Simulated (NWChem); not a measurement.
```
            SMILES  formula  geometry optimised at
-  ---------------  -------  ---------------------
A  C(C(Cl)=C)(=C)F  C4H4ClF          PBE0/def2-SVP
B    [GeH3][Cd][I]  CdGeH3I          PBE0/def2-SVP
C              OBO    H3BO2          PBE0/def2-SVP
D              BNC    CH6BN          PBE0/def2-SVP
```

### Question
Rank by dipole moment, lowest first, as NWChem gives it at M06-2X/def2-SVP; def2 core potentials past Kr. Flexible species stand in one conformer each, which need not be the lowest.

### Answer
A (0.18 D), C (1.65 D), D (2.16 D), B (2.44 D)
